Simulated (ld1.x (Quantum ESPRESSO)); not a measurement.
## Logarithmic derivatives: Hf (Z = 72), TM

```json
{
  "Element": "Hf (Z = 72)",
  "Generator": "ld1.x (Quantum ESPRESSO) 7.5",
  "Type": "norm-conserving Troullier–Martins (Kleinman–Bylander form)",
  "Functional": "PBE",
  "Relativity": "non-relativistic",
  "Frozen core": "[Kr] 4d10 4f14",
  "Valence charge": "12",
  "Reference configuration": "5s2 5p6 5d2 6s1.75 6p0.25",
  "Partial waves": "5s (bound): rc 1.55 bohr; 5p (bound): rc 2.40 bohr; 5d (bound): rc 2.30 bohr",
  "Local potential": "the d channel",
  "Core correction": "a·sin(br)/r model core inside 0.75 bohr"
}
```

Occupied shells without a wave of their own: 6p, 6s. They enter only through the test configuration that unscreens the potential, and ld1.x also counts them in the model core charge.

The phase is arctan(r·u′/u) with u = r·R(r), unwrapped; energies in Ry, scanned from -6 to 5 Ry. A pole is an energy at which the radial function vanishes at the test radius. The pseudo phase is shifted by a multiple of π to meet the all-electron one at the reference energy, and phase errors are pseudo minus all-electron; the curves can meet again beyond the range given. Levels narrower than the energy grid can be missing from the lists of poles.

For each channel, where are the poles, and over which energies does the pseudopotential scatter like the atom?

```tsv
channel	radius (bohr)	reference energy (Ry)	poles, all-electron	poles, pseudo	unbroken range about the reference energy with phases within 0.05 rad	phase error 1 Ry above the reference energy (rad)
s	2.60	-4.11	-4.03, 3.54	-4.03, 3.71	below 0.0	+0.000
p	2.60	-2.50	-2.31, 4.83	-2.31, 4.39	below 0.8	-0.000
d	2.60	-0.29	0.54	0.53	below 3.1	-0.001
```

ld1.x takes every shell without a wave as core, so the model core holds the 6p, 6s electrons as well and exchange and correlation see them twice. This cancels in the reference configuration, but the file is broken for other ones, and its errors say nothing about a proper core correction.

Phases in the p channel:

```tsv
E (Ry)	all-electron	pseudo
-6.00	1.397	1.397
-5.48	1.386	1.386
-4.96	1.371	1.372
-4.44	1.353	1.353
-3.92	1.324	1.324
-3.40	1.268	1.268
-2.88	1.023	1.023
-2.36	-1.532	-1.532
-1.84	-1.728	-1.728
-1.32	-1.801	-1.802
-0.80	-1.868	-1.870
-0.28	-1.958	-1.962
0.24	-2.114	-2.125
0.76	-2.463	-2.507
1.28	-3.307	-3.424
1.80	-4.073	-4.145
2.32	-4.377	-4.418
2.84	-4.515	-4.546
3.36	-4.594	-4.621
3.88	-4.646	-4.673
4.40	-4.686	-4.713
4.92	-4.718	-4.750
```

Run time: the run behind this took 1.4 s (wall time) on one thread (processor not recorded).
